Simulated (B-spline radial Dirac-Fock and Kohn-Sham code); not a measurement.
Method: relativistic Hartree-Fock (Dirac-Fock) wave functions, averaged over the configuration. Computed with a radial finite-basis atomic code.

**Question.** This computed X-ray form factor belongs to an atom or ion in its tabulated ground configuration. Which?

```
sin θ/λ (Å⁻¹)     f₀
         0.09  8.996
         0.16  8.988
         0.29  8.962
         0.96  8.595
         1.17  8.407
         1.43  8.134
         1.75  7.747
         2.13  7.230
         4.75  3.635
```

**Answer.** Eu⁵⁴⁺, with 9 electrons in [He] 2s2 2p5. f₀ tends to the number of electrons as s goes to zero, which the first rows give only roughly, and the rate of fall reflects the nuclear charge, 63.

**Question.** This computed X-ray form factor belongs to an atom or ion in its tabulated ground configuration. Which?

| sin θ/λ (Å⁻¹) | f₀ |
| --- | --- |
| 0.05 | 70.752 |
| 0.1 | 70.020 |
| 0.15 | 68.835 |
| 0.6 | 48.311 |
| 0.7 | 43.870 |
| 0.9 | 36.479 |
| 1.4 | 24.189 |
| 1.8 | 18.457 |
| 2.5 | 13.696 |

**Answer.** Ra¹⁷⁺, with 71 electrons in [Xe] 4f14 5d3. f₀ tends to the number of electrons as s goes to zero, which the first rows give only roughly, and the rate of fall reflects the nuclear charge, 88.
